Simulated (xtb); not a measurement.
C8H14Pt, charge -1, doublet, at the geometry of the source list (GFN-xTB shapes and energies of metal compounds can be far from the true ones) (the multiplicity is a formal guess); GFN2-xTB (xtb 6.7.1).

The xtb input:
```
$ xtb mol.xyz --gfn 2 --chrg -1 --uhf 1 --acc 30 --json

# file mol.xyz
23

Pt     0.16180000     0.05100000     0.01550000
C     -1.39160000    -1.62860000     0.38650000
C     -1.37300000    -1.34080000    -1.00580000
C     -1.84130000    -0.01870000    -1.17920000
C     -2.10100000     0.53040000     0.09820000
C     -1.84340000    -0.47870000     1.06440000
H     -1.23010000    -2.59980000     0.82940000
H     -1.21520000    -2.06330000    -1.79310000
H     -2.05930000     0.45690000    -2.12360000
H     -2.59460000     1.47210000     0.28690000
H     -2.07700000    -0.41960000     2.11710000
C      0.96750000     1.21530000     1.51580000
H      0.85600000     0.66300000     2.45400000
H      0.37610000     2.13480000     1.57180000
H      2.01590000     1.48720000     1.39820000
C      1.14640000     1.26460000    -1.32800000
H      0.61060000     2.21940000    -1.36410000
H      1.07810000     0.77940000    -2.30750000
H      2.19560000     1.46660000    -1.11470000
C      1.86210000    -1.11470000     0.10710000
H      1.87550000    -1.74680000    -0.78490000
H      1.77310000    -1.75130000     0.99200000
H      2.80770000    -0.57850000     0.16400000
```

The log (banner, timings and long lists left out):

```
   ID    Z sym.   atoms
    1   78 Pt     1
    2    6 C      2-6, 12, 16, 20
    3    1 H      7-11, 13-15, 17-19, 21-23

           -------------------------------------------------
          |                Calculation Setup                |
           -------------------------------------------------

molecular fragmentation (1/2 indicates fragments):
11111111111111111112222
# atoms in fragment 1/2:    19     4
 fragment masses (1/2) :      290.25       15.03
CMA distance (Bohr)    :   4.550
constraining FC (au)   :  0.0500

           -------------------------------------------------
          |                 G F N 2 - x T B                 |
           -------------------------------------------------

          ...................................................
          :                      SETUP                      :
          :.................................................:
          :  # basis functions                  56          :
          :  # atomic orbitals                  55          :
          :  # shells                           33          :
          :  # electrons                        57          :
          :  max. iterations                   250          :
          :  Hamiltonian                  GFN2-xTB          :
          :  restarted?                      false          :
          :  GBSA solvation                  false          :
          :  PC potential                    false          :
          :  electronic temp.          300.0000000     K    :
          :  accuracy                   30.0000000          :
          :  -> integral cutoff          0.2000000E+02      :
          :  -> integral neglect         0.3000000E-06      :
          :  -> SCF convergence          0.3000000E-04 Eh   :
          :  -> wf. convergence          0.3000000E-02 e    :
          :  Broyden damping             0.4000000          :
          :  net charge                         -1          :
          :  unpaired electrons                  1          :
          ...................................................

 iter      E             dE          RMSdq      gap      omega  full diag
   1    -29.1269113 -0.291269E+02  0.552E+00    0.05       0.0  T
   2    -29.2776772 -0.150766E+00  0.232E+00    0.09       1.0  T
   3    -29.2588576  0.188196E-01  0.189E+00    0.36       1.0  T
   4    -29.2829924 -0.241348E-01  0.108E+00    0.07       1.0  T
   5    -29.2870307 -0.403831E-02  0.714E-01    0.10       1.0  T
   6    -29.2922325 -0.520171E-02  0.278E-01    0.02       1.0  T
   7    -29.2888204  0.341203E-02  0.499E-01    0.06       1.0  T
   8    -29.2924509 -0.363051E-02  0.918E-02    0.01       1.0  T
   9    -29.2924429  0.801669E-05  0.620E-02    0.02       1.0  T
  10    -29.2924643 -0.214162E-04  0.332E-02    0.02       1.0  T
  11    -29.2924762 -0.119022E-04  0.601E-03    0.02       3.5  T
  12    -29.2924766 -0.315641E-06  0.151E-03    0.02      13.8  T

   *** convergence criteria satisfied after 12 iterations ***

         :::::::::::::::::::::::::::::::::::::::::::::::::::::
         ::                     SUMMARY                     ::
         :::::::::::::::::::::::::::::::::::::::::::::::::::::
         :: total energy             -28.892880356763 Eh    ::
         :: gradient norm              0.063023428471 Eh/a0 ::
         :: HOMO-LUMO gap              0.015999529852 eV    ::
         ::.................................................::
         :: SCC energy               -29.292270476297 Eh    ::
         :: -> isotropic ES            0.109736948953 Eh    ::
         :: -> anisotropic ES          0.017747317645 Eh    ::
         :: -> anisotropic XC          0.008196522929 Eh    ::
         :: -> dispersion             -0.022831079016 Eh    ::
         :: repulsion energy           0.399390119534 Eh    ::
         :: add. restraining           0.000000000000 Eh    ::
         :: total charge              -1.000000000000 e     ::
[...]
    11   1 H        0.926    -0.024     3.504     2.927
    12   6 C        3.683    -0.091    22.462     6.787
    13   1 H        0.924     0.004     2.993     2.705
    14   1 H        0.924     0.004     2.994     2.706
    15   1 H        0.925     0.001     3.038     2.726
    16   6 C        3.683    -0.096    22.544     6.799
    17   1 H        0.924     0.000     3.051     2.732
    18   1 H        0.924     0.001     3.049     2.731
    19   1 H        0.925    -0.003     3.112     2.759
    20   6 C        3.683    -0.092    22.470     6.788
    21   1 H        0.924     0.004     2.989     2.704
    22   1 H        0.924     0.004     2.995     2.706
    23   1 H        0.925     0.001     3.045     2.729

 Mol. C6AA /au·bohr⁶  :       6800.646765
 Mol. C8AA /au·bohr⁸  :     244132.579447
 Mol. α(0) /au        :        128.139438

Wiberg/Mayer (AO) data.
largest (>0.10) Wiberg bond orders for each atom

 ---------------------------------------------------------------------------
     #   Z sym  total        # sym  WBO       # sym  WBO       # sym  WBO
 ---------------------------------------------------------------------------
     1  78 Pt   4.173 --    12 C    0.831    20 C    0.831    16 C    0.810
                             3 C    0.263     5 C    0.262     2 C    0.232
                             6 C    0.226     4 C    0.208
     2   6 C    3.949 --     6 C    1.312     3 C    1.276     7 H    0.958
                             1 Pt   0.232
     3   6 C    3.969 --     4 C    1.297     2 C    1.276     8 H    0.958
                             1 Pt   0.263
     4   6 C    3.930 --     3 C    1.297     5 C    1.296     9 H    0.959
                             1 Pt   0.208
     5   6 C    3.970 --     4 C    1.296     6 C    1.279    10 H    0.959
                             1 Pt   0.262
     6   6 C    3.946 --     2 C    1.312     5 C    1.279    11 H    0.958
                             1 Pt   0.226
     7   1 H    0.999 --     2 C    0.958
     8   1 H    0.999 --     3 C    0.958
     9   1 H    0.999 --     4 C    0.959
    10   1 H    0.999 --     5 C    0.959
    11   1 H    0.999 --     6 C    0.958
    12   6 C    3.782 --    15 H    0.957    14 H    0.936    13 H    0.936
                             1 Pt   0.831
    13   1 H    0.999 --    12 C    0.936
    14   1 H    0.999 --    12 C    0.936
    15   1 H    1.000 --    12 C    0.957
    16   6 C    3.757 --    19 H    0.957    17 H    0.936    18 H    0.935
                             1 Pt   0.810
    17   1 H    0.999 --    16 C    0.936
    18   1 H    0.999 --    16 C    0.935
    19   1 H    1.000 --    16 C    0.957
    20   6 C    3.781 --    23 H    0.957    22 H    0.936    21 H    0.936
                             1 Pt   0.831
    21   1 H    0.999 --    20 C    0.936
    22   1 H    0.999 --    20 C    0.936
    23   1 H    1.000 --    20 C    0.957
 ---------------------------------------------------------------------------

Topologies differ in total number of bonds
Writing topology from bond orders to xtbtopo.mol

molecular dipole:
                 x           y           z       tot (Debye)
 q only:       -0.007      -0.030       0.048
   full:       -0.757      -0.280      -0.022       2.052
molecular quadrupole (traceless):
                xx          xy          yy          xz          yz          zz
 q only:       -1.953      -1.159       0.791      -0.116       0.054       1.162
  q+dip:       -6.127      -3.451       2.567      -0.645      -0.087       3.560
   full:       -4.684      -2.663       1.954      -0.448      -0.025       2.730

           -------------------------------------------------
          | TOTAL ENERGY              -28.892880356763 Eh   |
          | GRADIENT NORM               0.063023428471 Eh/α |
          | HOMO-LUMO GAP               0.015999529852 eV   |
           -------------------------------------------------

normal termination of xtb
```
